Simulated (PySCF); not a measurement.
Diphenylamine, SMILES c1cccc(Nc2ccccc2)c1 (C₁₂H₁₁N) (GFN2-xTB optimised geometry):

```
24

C      0.464     3.825    -1.438
C      1.447     3.645    -0.479
C      1.743     2.381    -0.012
C      1.055     1.264    -0.494
C      0.090     1.449    -1.485
C     -0.202     2.720    -1.942
N      1.403     0.014    -0.015
C      0.657    -1.151     0.000
C     -0.738    -1.151     0.000
C     -1.433    -2.345     0.037
C     -0.761    -3.555     0.089
C      0.624    -3.561     0.124
C      1.327    -2.374     0.082
H      0.228     4.814    -1.798
H      1.986     4.497    -0.090
H      2.513     2.244     0.735
H     -0.408     0.594    -1.914
H     -0.952     2.846    -2.709
H      2.332    -0.059     0.375
H     -1.275    -0.215     0.000
H     -2.513    -2.328     0.036
H     -1.311    -4.483     0.116
H      1.160    -4.497     0.182
H      2.408    -2.383     0.112
```

Level of theory: PBE0/def2-SVP in PySCF.

**Question.** What are the frontier orbital energies and the dipole moment?

**Answer.** HOMO-2 -7.33 eV, HOMO-1 -7.27 eV, HOMO -5.55 eV, LUMO -0.25 eV, LUMO+1 -0.09 eV; dipole moment 0.93 D.

On the same geometry PBE/def2-SVP in PySCF gives HOMO-2 -6.26 eV, HOMO-1 -6.20 eV, HOMO -4.60 eV, LUMO -1.09 eV, LUMO+1 -0.98 eV; dipole moment 0.99 D.

Meta-Löwdin charges at PBE0/def2-SVP: C1 -0.13, C2 -0.10, C3 -0.15, C4 0.10, C5 -0.15, C6 -0.10, N7 -0.24, C8 0.10, C9 -0.15, C10 -0.10, C11 -0.13, C12 -0.10, C13 -0.15, H14 0.11, H15 0.11, H16 0.10, H17 0.11, H18 0.11, H19 0.22, H20 0.11, H21 0.11, H22 0.11, H23 0.11, H24 0.10.
